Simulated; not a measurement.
Values are calculated unless marked as measured or tabulated.
Rn3+, 83 electrons, occupied as [Hg] 6p3. Level of theory: Dirac Kohn-Sham, exchange-only LDA, spin-unpolarised, spherical densities, finite nucleus; open shells fill j = l - 1/2 first; Fermi nuclear charge, rms radius 5.6915 fm (a radial shooting solver on a logarithmic mesh with Libxc functionals).

Spin-orbit splittings of the eigenvalues, e(l+1/2) - e(l-1/2), with zeta = 2 splitting/(2l+1) and mean radii in bohr:

| shell | occ. | splitting (eV) | zeta (eV) | <r> j=l-1/2 | <r> j=l+1/2 |
|---|---|---|---|---|---|
| 2p | 6 | 2747 | 1832 | 0.05104 | 0.06047 |
| 3p | 6 | 621.3 | 414.2 | 0.1533 | 0.1704 |
| 3d | 10 | 130.2 | 52.08 | 0.1475 | 0.1527 |
| 4p | 6 | 156.4 | 104.3 | 0.3564 | 0.3919 |
| 4d | 10 | 29.15 | 11.66 | 0.3926 | 0.4037 |
| 4f | 14 | 7.044 | 2.012 | 0.4045 | 0.4103 |
| 5p | 6 | 32.98 | 21.98 | 0.8105 | 0.8952 |
| 5d | 10 | 4.474 | 1.790 | 1.054 | 1.088 |
| 5f | 0 | 0.1602 | 0.04576 | 2.560 | 2.608 |
| 6p | 3 | 4.759 | 3.173 | 2.026 | 2.245 |

Time and hardware: the calculation behind this took 0.18 s on one thread (processor not recorded).
